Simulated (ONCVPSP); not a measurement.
## PBE ONCV dataset for Pu (Z = 94), scalar-relativistic all-electron reference.

ONCVPSP 4.0.1 was run on this input:

```
# ATOM AND REFERENCE CONFIGURATION
# atsym  z   nc   nv     iexc    psfile
  Pu 94.00   14    4        4      upf
#
#   n    l    f
    1    0    2.00
    2    0    2.00
    2    1    6.00
    3    0    2.00
    3    1    6.00
    3    2   10.00
    4    0    2.00
    4    1    6.00
    4    2   10.00
    4    3   14.00
    5    0    2.00
    5    1    6.00
    5    2   10.00
    6    0    2.00
    5    3    6.00
    6    1    6.00
    7    0    1.50
    7    1    0.50
#
# PSEUDOPOTENTIAL AND OPTIMIZATION
# lmax
    3
#
#   l,   rc,      ep,       ncon, nbas, qcut
    0    2.65    0.00    4    9    2.00
    1    3.10    0.00    5    9    4.00
    2    3.00    0.03    4    7    2.90
    3    1.30    0.00    4    7    8.90
#
# LOCAL POTENTIAL
# lloc, lpopt,  rc(5),   dvloc0
    4    3    1.25    4.00
#
# VANDERBILT-KLEINMAN-BYLANDER PROJECTORs
# l, nproj, debl
    0    1    3.80
    1    2    3.40
    2    1    3.30
    3    2    3.30
#
# MODEL CORE CHARGE
# icmod, fcfact, rcfact
    0    0.00    0.00
#
# LOG DERIVATIVE ANALYSIS
# epsh1, epsh2, depsh
   -2.00    5.00    0.02
#
# OUTPUT GRID
# rlmax, drl
    6.00    0.01
#
# TEST CONFIGURATIONS
# ncnf
    4
# nvcnf
#   n    l    f
    4
    5    3    6.00
    6    1    6.00
    7    0    2.00
    7    1    0.00
#
    4
    5    3    6.00
    6    1    6.00
    7    0    1.00
    7    1    0.00
#
    4
    5    3    6.00
    6    1    6.00
    7    0    0.00
    7    1    0.00
#
    5
    5    3    6.00
    6    1    6.00
    7    0    1.00
    7    1    0.00
    6    2    1.00
#
```

Command:

```bash
oncvpsp.x < Pu.dat > Pu.out
```

Output (shortened: citation, most of the input echo, consistency checks and plot data are left out):

```
ONCVPSP  (Optimized Norm-Conservinng Vanderbilt PSeudopotential)
scalar-relativistic version 4.0.1

#   n    l    f        energy (Ha)
    1    0    2.00    -4.4985293E+03
    2    0    2.00    -8.4802662E+02
    2    1    6.00    -6.9841773E+02
    3    0    2.00    -2.1557107E+02
    3    1    6.00    -1.7429013E+02
    3    2   10.00    -1.3983465E+02
    4    0    2.00    -5.5600371E+01
    4    1    6.00    -4.2138182E+01
    4    2   10.00    -2.9053446E+01
    4    3   14.00    -1.5333008E+01
    5    0    2.00    -1.2425598E+01
    5    1    6.00    -8.2232147E+00
    5    2   10.00    -3.9227048E+00
    6    0    2.00    -1.8308221E+00
    5    3    6.00    -1.0109093E-01
    6    1    6.00    -8.5208125E-01
    7    0    1.50    -1.5990402E-01
    7    1    0.50    -4.9272383E-02

Reference configufation results
  iterations    33
  all-electron total energy (Ha)   -2.95709953D+04

Begin loop to  construct optimized pseudo wave functions
and semi-local pseudopoentials for all angular momenta

Calculating optimized projector #   1

 for l=   0

    Fraction of norm inside rc  0.135624
    Optimizing pswf for qcut=   2.00 a_B^-1,  ecut=   1.99 Ha

optimize: ERROR ps0norm > uunorm, code will stop
```

The run stopped because the continuity conditions at rc already need more norm inside rc than the all-electron wave has, so norm conservation cannot be met.

The run took about 0.64 s on one core of a shared server CPU.
